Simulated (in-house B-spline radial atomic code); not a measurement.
Configurations of Lr²⁺, with energies counted from [Rn] 5f14 7s1. Computed with a B-spline radial code for spherical atoms: Dirac-Hartree-Fock, average of configuration, Fermi nucleus of rms radius 5.94651 fm. Energies include first-order Breit, QED and recoil terms.

Occupations are held fixed; configurations that lie above the ionisation limit could autoionise.

| configuration | E - E(ref) (eV) | highest orbital | its <r> (bohr) |
| --- | --- | --- | --- |
| [Rn] 5f14 10s1 | 16.552 | 10s1/2 | 15.28 |
| [Rn] 5f14 (10g7/2)1 | 19.351 | 10g7/2 | 46.62 |
| [Rn] (5f5/2)5 (5f7/2)8 7s1 (10d3/2)1 | 31.871 | 10d3/2 | 21.43 |
| [Xe] 4f14 5d10 5f14 6s2 (6p1/2)2 (6p3/2)3 7s1 (11g7/2)1 | 46.477 | 11g7/2 | 56.97 |
| [Xe] 4f14 5d10 5f14 (5g7/2)1 6s2 (6p1/2)1 (6p3/2)4 7s1 | 62.267 | 5g7/2 | 9.113 |
| [Xe] 4f14 (5d3/2)3 (5d5/2)6 5f14 6s2 6p6 7s1 (8p3/2)1 | 194.08 | 8p3/2 | 7.544 |

Question: Order these further configurations by energy, lowest first.
A. [Xe] 4f14 5d10 5f14 6s2 (6p1/2)2 (6p3/2)3 7s1 (9g7/2)1
B. [Xe] 4f14 5d10 5f14 6s2 (6p1/2)1 (6p3/2)4 7s1 (10f7/2)1
C. [Rn] 5f14 (9f7/2)1
D. [Xe] 4f14 (5d3/2)3 (5d5/2)6 5f14 6s2 6p6 (6f5/2)1 7s1
E. [Rn] 5f14 (11d5/2)1

Answer: C (18.086 eV), E (18.56 eV), A (45.975 eV), B (65.243 eV), D (194.24 eV).

Question: How far above the reference does [Xe] 4f14 5d10 5f14 6s2 (6p1/2)2 (6p3/2)3 7s1 (8f5/2)1 lie?

Answer: 44.041 eV; its least bound orbital is 8f5/2 with <r> = 15.74 bohr.

Cost: 13 timed runs behind this took 1.6 to 5.9 s of wall time each (median 3.3 s), on one thread (processor not recorded).
